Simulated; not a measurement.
The numbers below are computed, except where a source is named.
Problem. Species: Cm+. Configuration: [Rn] 5f7 6d1 7s1 (not the ground configuration). Code: a radial shooting solver on a logarithmic mesh with Libxc functionals. Model: scalar-relativistic Kohn-Sham, PBE, spin-polarised, spherical densities, finite nucleus; open shells are filled with parallel spins first (spin-orbit coupling, left out, can overturn this in heavy ions); Fermi nuclear charge, rms radius 5.8153 fm. Some entries of the table are withheld. Estimate them.

orbital,occ.,eigenvalue (Ry),<r> (bohr)
1s up,1,-9459.873,0.01280
1s down,1,-9459.873,0.01280
2s up,1,-1798.912,0.05371
2s down,1,-1798.909,0.05371
2p up,3,-1472.299,0.05065
2p down,3,-1472.297,0.05065
3s up,1,-460.9994,0.1387
3s down,1,-460.9383,0.1387
3p up,3,-371.2124,0.1439
3p down,3,-371.1480,0.1439
3d up,5,-298.1307,0.1312
3d down,5,-298.0798,0.1312
4s up,1,-120.9013,0.2989
4s down,1,-120.8615,0.2989
4p up,3,-91.60461,0.3237
4p down,3,-91.57156,0.3237
4d up,5,-63.81362,0.3351
4d down,5,-63.77675,0.3351
4f up,7,-35.01666,0.3275
4f down,7,-34.95770,0.3274
5s up,1,-27.95847,0.6142
5s down,1,-27.76387,0.6125
5p up,3,-18.73175,0.6934
5p down,3,-18.47851,0.6910
5d up,5,-9.46200,0.8057
5d down,5,-9.15635,0.8029
6s up,1,-4.67816,1.341
6s down,1,-4.37467,1.353
6p up,3,(1),1.671
6p down,3,(2),1.696
5f up,7,-1.07439,1.214
7s up,1,-0.76669,(3)
5f down,0,-0.75997,1.251
6d up,1,-0.62637,2.762
6d down,0,-0.46546,2.877

Solution. 
(1) 6p up eigenvalue (Ry): -2.45839
(2) 6p down eigenvalue (Ry): -2.21452
(3) 7s up <r> (bohr): 3.481

The calculation behind this took 0.39 s on one thread (processor not recorded).
